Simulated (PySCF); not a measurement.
Someone meant to run CASSCF(8,9)/STO-3G in PySCF on CH₅NTe (SMILES C[Te]N), singlet, geometry from GFN2-xTB (all electrons, no relativity).

The PySCF input:
```python
from pyscf import gto, scf, mcscf
import numpy

mol = gto.M(
    atom='''
Te    0.095049   -0.062731    0.367039
C     0.180361    1.647870   -0.964980
H    -0.813044    1.906612   -1.310615
H     0.818035    1.433381   -1.813880
H     0.592972    2.477015   -0.407373
N    -0.702389   -1.402912   -0.957249
H    -0.103160   -1.528468   -1.763124
H    -1.602776   -1.093379   -1.300421
''',
    basis='sto-3g',
    charge=0,
    spin=0,
    verbose=3,
)

mf = scf.RHF(mol)
mf.kernel()
mc = mcscf.CASSCF(mf, 8, 9)
mc.fix_spin_(ss=0.0)
mc.kernel()
occ = numpy.linalg.eigvalsh(mc.fcisolver.make_rdm1(mc.ci, mc.ncas, mc.nelecas))[::-1]
ss = mc.fcisolver.spin_square(mc.ci, mc.ncas, mc.nelecas)[0]
print('natural occupations', occ.round(4), ' <S^2>', round(ss, 4))
```

The log (banner, timings and long lists left out):

```
converged SCF energy = -6641.16393142545
Traceback (most recent call last):
  File "input.py", line 25, in <module>
  File "site-packages/pyscf/mcscf/mc1step.py", line 870, in kernel
  File "site-packages/pyscf/mcscf/casci.py", line 875, in check_sanity
  File "site-packages/pyscf/mcscf/casci.py", line 825, in ncore
AssertionError
```

Problem. Find the mistake and give the fix.

Solution. The numbers of orbitals and electrons are swapped; PySCF takes orbitals first. The run stops with an error: `AssertionError`. Mend: CASSCF(mf, 9, 8).
```diff
 mf.kernel()
-mc = mcscf.CASSCF(mf, 8, 9)
+mc = mcscf.CASSCF(mf, 9, 8)
 mc.fix_spin_(ss=0.0)
```
The mended run converges to -6641.24840 Eh.
